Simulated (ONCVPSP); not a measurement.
## How hard is this P ONCV potential?

| Item | Value |
| --- | --- |
| Element | phosphorus (P) |
| Generator | ONCVPSP 4.0.1 |
| Type | optimised norm-conserving Vanderbilt (ONCV) |
| Functional | PBE |
| Relativity | scalar-relativistic |
| Frozen core | [Ne] |
| Valence charge | 5 |
| Reference configuration | 3s2 3p2.5 (charge +0.5) |
| Partial waves | 3s: rc 1.60 bohr, ncon 4, nbas 8, qcut 5.1 1/bohr, 2 projectors, debl 0.8 Ha; 3p: rc 1.75 bohr, ncon 4, nbas 7, qcut 5.3 1/bohr, 3 projectors, debl 2.6 Ha |
| Local potential | polynomial inside 1.10 bohr (lpopt 5, dvloc0 0 Ha) |
| Core correction | Teter function, fcfact 1.75, rcfact 1.15 |

Task: For each optimised wave give the share of its norm inside rc, the residual kinetic energy above qcut (Ha) and the cutoffs (Ha) for errors of 10, 1, 0.1 and 0.01 mHa per electron.

Result:

```
         wave  norm inside rc  residual KE  10 mHa  1 mHa  0.1 mHa  0.01 mHa
           3s           0.395      1.1e-04     7.3   10.4     13.8      50.0
s projector 2           0.103      7.6e-05     6.3    9.7     12.6      60.3
           3p           0.332      2.4e-05     3.1    5.4     11.8      20.0
p projector 2           0.114      1.4e-04     5.5   10.0     15.0      57.9
p projector 3           0.102      4.3e-03    10.9   48.4     84.5      94.9
```

The occupied waves need 10 Ha and 14 Ha for 1 and 0.1 mHa. The cutoffs count occupied waves only; projector 3 of the p channel, the hardest unoccupied one, needs 48 Ha at the loose tolerance. Note: no bound ghost flagged; GHOST(+) flagged for s at 59.0 eV.

Time and hardware: the ONCVPSP run behind this took 3.2 s of wall time on one thread (processor not recorded).
